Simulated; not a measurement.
A set of 12 reactions (group exchange), with CCSD(T)/CBS values in kJ/mol:

```tsv
reaction	ΔE
`[OH][Ga]([OH])[OH]` + `CCC` → `C[CH](C)[Ga]([OH])[OH]` + H₂O	64.0
`C[O][AlH][GeH3]` + `CC(=N)S` → `C[O][AlH][SH]` + `C[C](=N)[GeH3]`	-89.2
`CCC(O)=S` + `[NH2][AlH][OH]` → `[CH3][Al]([NH2])[OH]` + `CC(O)=S`	-69.5
`N[SiH]([SiH3])[SeH]` + `B1CO1` → `[SeH]C1BO1` + `N[SiH2][SiH3]`	110.2
`BCSBO` + SiH₄ → `OB[SiH3]` + `BCS`	131.3
`CCB(CC)CC` + `[Cl][GaH2]` → `C[CH2][GaH][Cl]` + `CCBCC`	6.2
`C[C](C)([AlH2])S` + `BC1(C)CC1` → `B[C]1([AlH2])CC1` + `CC(C)(C)S`	-29.1
`[SiH3]OC1=CS1` + `[CH3][AlH][SiH3]` → `[CH3][Al]([SiH3])[SiH3]` + `OC1=CS1`	83.3
`CC(C)C(C)Cl` + `CC(C)(C)C` → `CC(C)CC(C)(C)C` + `CCCl`	25.1
`C[O][Ti]([F])([Cl])[SeH]` + `C[SiH](F)F` → `C[Si](C)(F)F` + `[OH][Ti]([F])([Cl])[SeH]`	-87.1
`CC(C)C(C)Cl` + `N[SiH2]N` → `C[SiH](N)N` + `CC(C)CCl`	-38.3
`CC(C)CCCl` + `B1C[Se]1` → `CB1C[Se]1` + `CCCCCl`	-47.3
```

Computed with an electronic-structure code on PBE0-D4/def2-TZVP structures; ΔE is electronic, products minus reactants. CCSD(T)/CBS is the MP2 limit (def2-TZVPP, def2-QZVPP) plus CCSD(T) − MP2 in def2-TZVPP, frozen cores. This one scheme is used for every species. Functionals use def2-TZVPP. B3LYP here is the variant with VWN-RPA as its local correlation; programs differ in this. For Ga, Ge, Se, Ti outer-core shells are correlated without core-valence functions, which leaves a few kJ/mol of doubt a bond. Scalar relativity is left out up to krypton. Each species was taken in one conformer, which may not be the lowest. Close contacts that the SMILES don't draw, and that count in the energies: S···B 2.14 Å in `BCSBO`.

Question: Give the mean, mean absolute and largest difference (level minus CCSD(T)/CBS, kJ/mol) for: PBE-D4, PBE0-D4, B3LYP-D4, ωB97M-V, B2PLYP, PBE, r2SCAN, PBE0, B3LYP, HF/def2-TZVPP, HF/def2-QZVPP, HF/CBS(def2), MP2/CBS(def2), CCSD/CBS(def2). (Best estimate.)

Answer: The calculation gave: 
```tsv
level	mean	mean absolute	largest
PBE-D4	-0.5	7.4	-25.8
PBE0-D4	-0.4	5.8	-19.9
B3LYP-D4	0.7	4.4	8.1
ωB97M-V	0.5	3.3	7.3
B2PLYP	0.9	5.1	17.1
PBE	-1.6	8.6	-27.4
r2SCAN	0.6	6.4	12.6
PBE0	-1.2	6.4	-21.1
B3LYP	-0.9	7.8	17.9
HF/def2-TZVPP	1.0	11.7	37.9
HF/def2-QZVPP	1.3	11.8	38.7
HF/CBS(def2)	1.3	11.9	38.8
MP2/CBS(def2)	1.8	3.6	15.0
CCSD/CBS(def2)	-0.8	2.2	-9.5
```

The largest T1 diagnostic in the set is 0.023, for `[OH][Ti]([F])([Cl])[SeH]` (customary mark 0.02).

CCSD(T)/CBS is a level of theory with its own doubt, and the functionals carry their triple-zeta basis error, so these figures describe this set and don't rank the functionals.

Wall-clock times of runs on species here (3 to 26 atoms): PBE-D4/def2-TZVPP single point (47 runs), 0.25 to 20 s each on 2 to 6 threads, plus one NVIDIA H100 GPU for 8 of the runs; B97M-V/def2-TZVPP single point (36 runs), 0.55 to 24 s each on 2 to 6 threads, plus one NVIDIA H100 GPU for 6 of the runs; MP2/def2-QZVPP single point (40 runs), 5.5 s to 1.7 min each on 2 to 6 threads, plus one NVIDIA H100 GPU for 8 of the runs; PBE0-D4/def2-TZVP vibrational analysis (30 runs), 0.8 s to 6.5 min each on 2 to 4 threads, plus one NVIDIA H100 GPU for one of the runs. They ran on various AMD EPYC, Arm Neoverse and Intel Xeon processors (where recorded). Some hosts and some GPUs were shared, and the program was a development build.
